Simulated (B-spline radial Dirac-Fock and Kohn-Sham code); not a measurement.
Electron momentum distribution of Am⁸³⁺: Compton profiles

System: americium as Am⁸³⁺ in the configuration [Ne] 3s2.

Calculated with an atomic code on a B-spline grid, using the impulse approximation on configuration-average Dirac-Fock orbitals. pz is in atomic units of momentum; subshell profiles are per electron, for a selection of subshells; open shells are spread over both j values by their weights.

```
  pz   J total   J 2s1/2   J 2p3/2   J 3s1/2
   0    0.2447    0.0249    0.0144    0.0497
 0.6    0.2442    0.0249    0.0144    0.0495
0.86    0.2437    0.0249    0.0144    0.0493
 1.2    0.2427    0.0248    0.0144    0.0488
 1.8    0.2403    0.0247    0.0144    0.0477
 2.5    0.2364    0.0245    0.0144    0.0460
 3.6    0.2281    0.0241    0.0144    0.0423
 5.2    0.2127    0.0232    0.0143    0.0355
 7.4    0.1888    0.0216    0.0143    0.0254
  11    0.1539    0.0183    0.0140    0.0121
  15    0.1288    0.0141    0.0133   0.00568
  22    0.1014   0.00761    0.0111   0.00453
  31   0.06748   0.00276   0.00742   0.00283
  45   0.03233  0.000735   0.00316  0.000486
  64   0.01431  0.000608  0.000872  0.000153
  92  0.005866  0.000430  0.000150  0.000123
```

J(0) = 0.2447. The 3s1/2 subshell gives the largest part, 41 %.

Mean momentum ⟨p⟩ by subshell (a.u.): 1s1/2 119, 2s1/2 42.8, 2p1/2 55.1, 2p3/2 43.6, 3s1/2 23.2.
